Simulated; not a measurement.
Results at the PBE0-D4/def2-TZVP geometry: zero-point energy (PBE0-D4/def2-TZVP) 124.6 kJ/mol; HOMO energy (B3LYP/def2-TZVPP) -7.61 eV; HOMO–LUMO gap (PBE/def2-TZVPP) 5.14 eV.

Each molecule was computed in one conformer, which needn't be the lowest.

**Question.** Which molecule gave them?
A. `[CH3][Ga]([F])[SH]`
B. `[GaH2][I]`
C. `C[CH2][GaH][Cl]`
D. `[F][GaH][SiH3]`

**Answer.** A. The others give `C[CH2][GaH][Cl]`: 190.7, -7.60, 4.43; `[GaH2][I]`: 36.2, -7.24, 3.60; `[F][GaH][SiH3]`: 86.7, -7.84, 4.12.

B3LYP here is the variant with VWN-RPA as its local correlation; programs differ in this.

Wall times of runs on species here: PBE0-D4/def2-TZVP vibrational analysis (4 runs), 29 s to 1.8 min each. They ran on 2 to 4 threads (processor not recorded). Development build of the program.
